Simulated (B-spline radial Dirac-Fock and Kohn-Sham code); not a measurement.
# How the levels of einsteinium move as electrons are removed

Model: multi-electron Dirac-Fock with separately optimised hole states, Breit and Lamb-shift corrections added in first order. Program: an atomic code on a B-spline grid. Each ion is free and in its tabulated ground configuration. Correlation energy is missing from these numbers.

Reference: Es⁴⁸⁺, [Kr] 4d10 4f5, with K (1s) 140616.3 eV, L1 (2s) 29003.0 eV, L3 (2p3/2) 22593.5 eV, N3 (4p3/2) 3274.3 eV, N4 (4d3/2) 2974.0 eV, Kα1 (K-L3) 118022.8 eV, Kβ1 (K-M3) 133192.6 eV, Lℓ (L3-M1) 13437.9 eV. Shifts from it, in eV (a dash: the subshell is empty, belongs to an open shell averaged over j, or its hole state is left out as unreliable):

```
  ion  configuration  K (1s)  L1 (2s)  L3 (2p3/2)  N3 (4p3/2)  N4 (4d3/2)    Kα1     Kβ1      Lℓ
Es⁴⁹⁺  [Kr] 4d10 4f4   +97.1    +99.2       +99.2       +77.6       +78.3  -2.16   +0.05   +0.97
Es⁵⁰⁺  [Kr] 4d10 4f3  +195.6   +199.8      +200.0      +156.1      +157.5  -4.36   +0.25   +2.10
Es⁵¹⁺  [Kr] 4d10 4f2  +295.5   +301.9      +302.1      +235.3      +237.6  -6.60   +0.62   +3.38
Es⁵²⁺  [Kr] 4d10 4f1  +396.9   +405.5      +405.7      +315.2      +318.4  -8.89   +1.16   +4.81
Es⁵³⁺      [Kr] 4d10       ?        ?           ?           ?           ?      ?       ?       ?
Es⁵⁴⁺       [Kr] 4d9  +611.4   +620.6      +620.7      +472.0           –  -9.26  +15.80  +16.97
```

Task: Give the missing shifts for Es⁵³⁺.

Result: K (1s) +499.6, L1 (2s) +510.5, L3 (2p3/2) +510.8, N3 (4p3/2) +395.9, N4 (4d3/2) +400.2, Kα1 -11.22, Kβ1 +1.87, Lℓ +6.42 (eV).

Over this range K (1s) moves by +611.4 eV and Kα1 by -9.3 eV: a line is a difference of two levels that shift in the same direction.

Values without a named source are computed, but for edge energies of neutral atoms, which are taken from tables.
